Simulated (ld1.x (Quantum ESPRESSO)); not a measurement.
# strontium (Sr): excitation energies, all-electron against TM

- Element: Sr
- Generator: ld1.x (Quantum ESPRESSO) 7.5
- Type: norm-conserving Troullier–Martins (Kleinman–Bylander form)
- Functional: LDA (PZ)
- Relativity: scalar-relativistic
- Frozen core: [Ar] 3d10
- Valence charge: 10
- Reference configuration: 4s2 4p6 4d0 5s2 5p0
- Partial waves: 4s (bound): rc 2.15 bohr; 4p (bound): rc 2.30 bohr; 4d (bound, empty): rc 3.30 bohr
- Local potential: all-electron potential smoothed inside 2.15 bohr (lloc = -1)
- Core correction: a·sin(br)/r model core inside 1.20 bohr

Occupied shells without a wave of their own: 5s. They enter only through the test configuration that unscreens the potential, and ld1.x also counts them in the model core charge.

Energies are relative to the spin-unpolarised reference configuration 4s2 4p6 4d0 5s2 5p0; without spin polarisation the order of configurations can differ from experiment. Spin-polarised rows fill each open shell by Hund’s rule, majority spin first. The frozen-core shift is the all-electron ΔE with the core orbitals held at their reference shape minus the fully relaxed ΔE.

ld1.x takes every shell without a wave as core, so the model core holds the 5s electrons as well and exchange and correlation see them twice. This cancels in the reference configuration, but the file is broken for other ones, and its errors say nothing about a proper core correction.

| valence configuration | charge | ΔE all-electron (eV) | error AE − PS (meV) | frozen-core shift (meV) |
| --- | --- | --- | --- | --- |
| 4s2 4p6 4d0 5s1 5p0 | +1 | 6.063 | -84 | +0.2 |
| 4s2 4p6 4d0 5s0 5p0 | +2 | 17.244 | -600 | +0.8 |
| 4s2 4p6 4d0 5s1.5 5p0 | +0.5 | 2.413 | -10 | 0.0 |
| 4s2 4p6 4d1 5s0 5p0 | +1 | 7.861 | -192 | +2.3 |
| 4s2 4p6 4d0 5s0 5p2 | 0 | 4.927 | +672 | -0.1 |
| 4s2 4p6 4d0.5 5s1.5 5p0 | 0 | 1.149 | +11 | +0.8 |
| 4s2 4p6 4d0 5s1 5p1 | 0 | 2.391 | +301 | -0.1 |
| 4s2 4p6 4d0 5s1 5p0 (spin-polarised) | +1 | 5.887 | -155 | +0.2 |
| 4s2 4p6 4d0 5s1.5 5p0 (spin-polarised) | +0.5 | 2.379 | -21 | +0.1 |

These tests converged, but a pseudo level misses the all-electron one widely, so the file describes the atom poorly there or has found another state: 4s2 4p6 4d0 5s0 5p0: empty 5p by 2.3 eV. A variational frozen-core shift is positive and of second order in the change. This column holds negative values, so the frozen-core run of ld1.x carries numerical noise or an error of first order here, and the column gives no more than the rough size of the effect.

Time and hardware: the calculation behind this took 3.2 s (wall time) on one thread (processor not recorded).
